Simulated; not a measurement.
Input and output for GaMe2Cl (C₂H₆ClGa).

```yaml
crystal:
  periodic: [false, false, false]
  atoms:
    - {symbol: Ga, position_ang: [-0.271694, -0.462835, -0.001611]}
    - {symbol: C, position_ang: [1.687931, -0.664752, 0.007132]}
    - {symbol: H, position_ang: [2.093137, -0.313442, 0.978775]}
    - {symbol: H, position_ang: [2.146300, -0.045744, -0.790679]}
    - {symbol: H, position_ang: [1.974096, -1.723157, -0.138039]}
    - {symbol: C, position_ang: [-1.401247, 1.151163, 0.001640]}
    - {symbol: H, position_ang: [-1.339949, 1.644543, -0.990987]}
    - {symbol: H, position_ang: [-1.047184, 1.877793, 0.760608]}
    - {symbol: H, position_ang: [-2.457062, 0.889934, 0.202912]}
    - {symbol: Cl, position_ang: [-1.384338, -2.353522, -0.029752]}
basis:
  gaussian: {orbitals: def2-mTZVP}
hamiltonian: {xc: {name: r2SCAN50}, dispersion: d3bjatm}
```

```sh
$ dft run in.yaml --threads 4 --pin off --events-out ev --progress --plain --max-ram 3916MiB
```

It prints (some lines left out):

```
Functional definition: r2SCAN50
1082 factors; integrals over basis functions are off by at most 1.1e-3 eV
mean field evaluation 1: about -67065.1149 eV, gradient 5.2e1 eV
mean field evaluation 2: about -67067.0241 eV, gradient 4.4e1 eV
mean field evaluation 4: about -67071.0302 eV, gradient 1.2e0 eV
mean field evaluation 8: about -67071.0277 eV, gradient 1.1e-2 eV
mean field -67071.02773699 eV, -2464.8148069591 hartree, gradient 2.9e-5 eV, S^2 0.000000; 0 other end points of the search recorded, 0 dependent functions left out
reference -67071.02774448 eV, -2464.8148072342 hartree; 33, 33 occupied and 81, 81 virtual orbitals, 1082 factors
Total energy: -67071.09866342 eV, -2464.8174134571 hartree
```

Hardware: 4 threads of Arm Neoverse V2 on a shared host. Wall time 2.2 s.
